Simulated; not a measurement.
`C[Se][Si](F)(F)F` + `O[SiH2][GeH3]` → `C[Se][SiH2]O` + `F[Si](F)(F)[GeH3]`  (redistribution)

Isolated molecules relaxed with PBE0-D4/def2-TZVP; ΔE leaves out vibrations. CBS: MP2 limit from def2 TZ/QZ plus the TZ coupled-cluster correction, frozen cores. Functionals use def2-TZVPP. For Ge, Se outer-core shells are correlated without core-valence functions, which leaves a few kJ/mol of doubt a bond. Scalar relativity is left out up to krypton. Each species was taken in one conformer, which may not be the lowest.

| level | ΔE (kcal/mol) |
| --- | --- |
| PBE-D4 | -1.6 |
| ωB97X-V | -1.3 |

What does CCSD(T)/CBS give? (Best estimate.)

The program gave: -1.4 kcal/mol. The listed levels differ from it by -0.2, 0.1 kcal/mol.

Largest T1 diagnostic among the species: 0.012.

CCSD(T)/CBS has its own doubt, a few kJ/mol and more with outer-core shells, so smaller differences from it don't rank the levels.

Wall times of runs on species here: PBE0-D4/def2-TZVP vibrational analysis (3 runs), 1.8 to 3.3 min each. They ran on 2 to 4 threads of Arm Neoverse V1 or Arm Neoverse V2 (where recorded). Some shared hosts; development build.
